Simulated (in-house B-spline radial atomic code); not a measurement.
A run on an ion of nuclear charge 66 with 66.1 electrons that did not converge. Method: scalar-relativistic (X2C) wB97X, spin-polarised, spherical fractional occupations, Fermi nucleus of rms radius 5.2218 fm; computed with an all-electron radial atomic-structure program (B-spline basis).

Command:
```bash
python run_scf.py task.json out
```
Settings (nuclear radius in fm, mass in u):
```
Z                66
configuration    [Xe] 4f10.1 6s2
hamiltonian      x2c
method           wb97x
spin_polarised   True
nucleus          fermi
rms_radius       5.2218
atomic_mass      163.92918
speed_of_light   137.035999084
```

First and last ten iterations of the last attempt (damped for 15 steps, keeping 80 % of the old Fock matrix, then DIIS):
```
 iter        energy (Eh)    residual
    1      -12103.076955    7.84e-01
    2      -12110.535941    1.36e+00
    3      -12133.215439    8.80e-01
    4      -12145.496918    5.46e-01
    5      -12151.727635    3.55e-01
    6      -12154.670965    2.32e-01
    7      -12155.974837    1.60e-01
    8      -12156.535106    1.06e-01
    9      -12156.784484    7.00e-02
   10      -12156.907007    5.36e-02
  111      -12152.612304    1.88e-01
  112      -12152.632231    1.88e-01
  113      -12157.076976    7.24e-03
  114      -12157.076945    7.30e-03
  115      -12152.712018    1.86e-01
  116      -12152.717955    1.86e-01
  117      -12152.713333    1.86e-01
  118      -12152.715223    1.86e-01
  119      -12152.709241    1.86e-01
  120      -12152.700415    1.86e-01
 not converged after 120 iterations
```

The smallest residual met was 7.2e-03; the threshold is about 7e-07. No energy from this run should be used. Cost of the run: 39 s on 1 thread of Arm Neoverse V1, with other jobs on the host.
